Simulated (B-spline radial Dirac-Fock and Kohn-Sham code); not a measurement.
Two-hole binding energies of Th⁶⁵⁺

System: the Th⁶⁵⁺ ion, configuration [Ar] 3d7.

Calculated with a radial finite-basis atomic code, using Dirac-Fock ΔSCF + Breit + QED. U is the two-hole binding energy less the two single-hole energies, the effective repulsion of the holes after relaxation. Each two-hole energy is an average over J within one jj subconfiguration.

```csv
holes,E(a) (eV),E(b) (eV),E(ab) (eV),U (eV)
1s⁻¹ 2p1/2⁻¹,114260.9,24207.7,139162.3,693.8
1s⁻¹ 2p3/2⁻¹,114260.9,20782.8,135575.9,532.2
1s⁻¹ 3p1/2⁻¹,114260.9,8958.3,123488.8,269.6
1s⁻¹ 3p3/2⁻¹,114260.9,8104.0,122592.9,228.1
2s⁻²,24959.6,24959.6,50317.0,397.9
2s⁻¹ 2p1/2⁻¹,24959.6,24207.7,49556.3,389.1
2s⁻¹ 2p3/2⁻¹,24959.6,20782.8,46096.9,354.5
2p1/2⁻¹ 2p3/2⁻¹,24207.7,20782.8,45408.0,417.4
2p3/2⁻²,20782.8,20782.8,41959.2,393.5
2p1/2⁻¹ 3s⁻¹,24207.7,9280.4,33695.9,207.8
2s⁻¹ 3p3/2⁻¹,24959.6,8104.0,33260.1,196.6
2p1/2⁻¹ 3p3/2⁻¹,24207.7,8104.0,32516.6,204.9
2p3/2⁻¹ 3s⁻¹,20782.8,9280.4,?,?
3p3/2⁻²,8104.0,8104.0,16358.1,150.1
```

Q: Give the missing two-hole energy and U.

A: E(ab) = 30264.7 eV and U = 201.5 eV.
